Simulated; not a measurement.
Mt I, 109 electrons, occupied as [Hg] 5f14 6p5 6d8 7s2 (a chosen configuration; the ground configuration is not known). All-electron calculation, Dirac Kohn-Sham, exchange-only B88, spin-unpolarised, spherical densities, finite nucleus; open shells fill j = l - 1/2 first; Fermi nuclear charge, rms radius 6.02 fm (estimated from 0.836 A^(1/3) + 0.57 fm). Program: a radial shooting solver on a logarithmic mesh with Libxc functionals.

Normalised radial functions P(r) = r R(r) (large component), r in bohr:

```
   r/bohr * 6p1/2 (the largest magnitude, 1.06, reaches the edge; | marks zero)
 0.001888                             | *
 0.003027                             | *
 0.004814                             |  *
 0.007718                             |    *
  0.01237                             |     *
  0.01968                             |     *
  0.03155                             |  *
  0.05058                        *    |
  0.08044                     *       |
    0.129                             |   *
   0.2068                             |         *
   0.3288                 *           |
   0.5272                       *     |
   0.8452                             |                          *
    1.344                             |                     *
    2.155                             |    *
    3.455                             *
    5.495                             *
    8.809                             *
```

6p1/2: eigenvalue -77.578 eV, 4 radial nodes at r = 0.0379, 0.115, 0.264, 0.573 bohr, <r> = 1.08 bohr, 90 % of the charge inside 1.54 bohr.

Run time: the run behind this needed 0.22 s on one thread (processor not recorded).
